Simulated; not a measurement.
Species: CH₃BrGe, charge 0, singlet. CH3BrGe (SMILES [Ge]([Br])[CH3]).
B3LYP-D3(BJ)/def2-TZVP minimum from the program:
```
C
H 1 1.0913
H 1 1.0928 2 109.49
H 1 1.0928 2 109.49 3 117.54
Ge 1 2.0020 2 110.89 4 121.23
Br 5 2.3848 1 96.53 2 -180.00
```

Total energies in cc-pVDZ, 18 correlated electrons, 29 frozen orbitals. UHF or UKS for unpaired electrons; spin-orbit terms are left out. Cores are frozen in correlated methods (noble-gas shells, and filled d and f shells in the p block). No relativity. The restricted determinant of CH3BrGe ([CH3][Ge][Br], singlet) is unstable towards broken spin symmetry in at least one set run.

```tsv
method	program	energy (Eh)	minus CCSDT(Q) (mEh)
HF	unnamed code	-4687.36905	385.31
MP2	unnamed code	-4687.70316	51.20
CCSD	unnamed code	-4687.74225	12.11
CCSD(T)	unnamed code	-4687.75254	1.83
CCSDT(Q)	unnamed code	-4687.75436	0.00
```

Rough core times of the program's runs on a shared machine: CCSD(T) under 20 s, CCSDT(Q) 2 min.
